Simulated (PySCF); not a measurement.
C3H6O3, SMILES COC(=O)OC. Atoms are numbered in the order given.

```xyz
12

C      2.3146     0.0000     0.0182
O      1.0776     0.0000     0.7051
C      0.0000     0.0000    -0.0709
O      0.0000     0.0000    -1.2732
O     -1.0776     0.0000     0.7051
C     -2.3146     0.0000     0.0182
H      2.4129     0.8924    -0.6176
H      3.0925     0.0000     0.7905
H      2.4129    -0.8924    -0.6176
H     -3.0925     0.0000     0.7905
H     -2.4129    -0.8924    -0.6176
H     -2.4129     0.8924    -0.6176
```

Geometry: PBE0-D3(BJ)/def2-SVP.

The numbers are results of PySCF with M06-2X/def2-TZVP, not measurements.

ESP charges are fitted to the potential on shells at 1.4 to 2.0 van der Waals radii. Atomic charges (e):

```tsv
atom	Mulliken	IAO	Löwdin	ESP fit	meta-Löwdin
C1	-0.25	-0.19	-0.32	-0.16	-0.11
O2	-0.27	-0.35	0.25	-0.42	___
C3	0.50	0.71	-0.64	1.07	0.68
O4	-0.38	-0.53	0.08	-0.62	___
O5	-0.27	-0.35	0.25	-0.42	___
C6	-0.25	-0.19	-0.32	-0.16	-0.11
H7	0.15	0.15	0.12	0.11	___
H8	0.15	0.16	0.12	0.14	___
H9	0.15	0.15	0.12	0.11	___
H10	0.15	0.16	0.12	0.14	___
H11	0.15	0.15	0.12	0.11	___
H12	0.15	0.15	0.12	0.11	___
```

Question: Fill in the missing entries. (Estimate from the structure and the level; the computed values follow.)

Answer: 
- O2, meta-Löwdin: -0.34
- O4, meta-Löwdin: -0.52
- O5, meta-Löwdin: -0.34
- H7, meta-Löwdin: 0.12
- H8, meta-Löwdin: 0.13
- H9, meta-Löwdin: 0.12
- H10, meta-Löwdin: 0.13
- H11, meta-Löwdin: 0.12
- H12, meta-Löwdin: 0.12

Computed Mayer and Wiberg (Löwdin basis) orders of the bonds:
```tsv
bond	Mayer	Wiberg
C1–O2	0.89	1.41
O2–C3	1.19	1.69
C3–O4	1.96	2.64
C3–O5	1.19	1.69
O5–C6	0.89	1.41
C1–H7	0.97	0.93
C1–H8	0.97	0.93
C1–H9	0.97	0.93
C6–H10	0.97	0.93
C6–H11	0.97	0.93
C6–H12	0.97	0.93
```
